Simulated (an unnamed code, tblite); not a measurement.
Removing an electron: [CuMe4]- (C₄H₁₂Cu⁻). Total charge -1; singlet. Geometry: PBE-D4/def2-SVPD. The unnamed code, gas phase; energy differences of separate SCF runs; the oxidised species was run as a doublet alone.

Cartesian coordinates in Å:
```
Cu 0.000 0.000 0.000
C 1.668 -0.770 0.785
H 1.489 -1.572 1.532
H 2.238 0.054 1.268
H 2.297 -1.174 -0.038
C 1.100 1.189 -1.170
H 0.864 0.948 -2.230
H 2.194 1.092 -1.012
H 0.799 2.245 -0.992
C -1.668 0.771 -0.784
H -2.252 1.243 0.036
H -2.284 -0.057 -1.200
H -1.488 1.524 -1.580
C -1.100 -1.190 1.170
H -0.849 -2.245 0.925
H -2.195 -1.044 1.060
H -0.814 -1.014 2.229
```

The xTB rows come from tblite. HOMO above LUMO, or a gap near zero within one spin, warns that the state may not be the lowest or that an electron is smeared out.

```json
{"level": "GFN1-xTB", "−HOMO (eV)": "5.59", "vertical IE (eV)": "8.25", "−LUMO (eV)": "2.38", "HOMO–LUMO gap (eV)": "3.21", "remarks": "–"}
{"level": "r2SCAN-D4/def2-TZVPD", "−HOMO (eV)": "0.70", "vertical IE (eV)": "3.08", "−LUMO (eV)": "-3.21", "HOMO–LUMO gap (eV)": "3.91", "remarks": "gap within one spin near zero (doublet)"}
```

Question: Estimate the rows for PBE-D4/def2-TZVPD, PBE0-D4/def2-TZVPD.

Answer: 
```tsv
level	−HOMO (eV)	vertical IE (eV)	−LUMO (eV)	HOMO–LUMO gap (eV)	remarks
PBE-D4/def2-TZVPD	0.56	3.08	-3.04	3.60	gap within one spin near zero (doublet)
PBE0-D4/def2-TZVPD	1.51	3.16	-3.77	5.28	–
```

  Raw xTB energy differences between charge states are shifted by several eV; the methods need an empirical correction for them.

Time and hardware: inputs of 17 atoms, on Intel Xeon 6975P-C. For example: PBE0-D4/def2-TZVPD single point in the unnamed code (2 runs), 3.9 to 39 s each on 4 threads. The times give a sense of scale. The hosts were shared, and the unnamed code was a development build.
